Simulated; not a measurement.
Basis-set series for C$_{3}$H$_{4}$SSi. The species carries charge 0 and has multiplicity 1. All single points use the PBE0-D4/def2-TZVP geometry.

```tsv
atom	x (Å)	y (Å)	z (Å)
Si1	0.285	0.322	-1.681
C2	0.196	0.268	0.150
C3	-0.616	0.240	1.180
C4	-0.816	-0.556	2.229
S5	0.783	-1.063	1.342
H6	-0.396	-0.838	-2.314
H7	-0.377	1.585	-2.089
H8	1.708	0.331	-2.094
H9	-0.766	-0.290	3.276
```

```csv
functional,basis,functions,energy (Eh),HOMO (eV),LUMO (eV)
PBE0-D4,def2-SVP,98,-803.51154,-6.43,-1.83
PBE0-D4,def2-QZVPP,431,-803.91462,-6.54,-1.99
ωB97M-V,def2-SVP,98,-803.81290,-8.43,0.43
ωB97M-V,def2-QZVPP,431,-804.21848,-8.59,0.06
```

(1) Give the rows for def2-TZVPP. (Estimate.)

Results:

(1) The program gave:
```tsv
functional	basis	functions	energy (Eh)	HOMO (eV)	LUMO (eV)
PBE0-D4	def2-TZVPP	233	-803.88605	-6.51	-1.94
ωB97M-V	def2-TZVPP	233	-804.19193	-8.56	0.20
```

Positive LUMOs are unbound and depend on the basis.

Wall-clock times of runs on this molecule (9 atoms): PBE0-D4/def2-SVP single point, 2 s; PBE0-D4/def2-TZVP vibrational analysis, 3.9 min. They ran on 2 threads of Arm Neoverse V1. The hosts were shared with other jobs. The program was a development build.
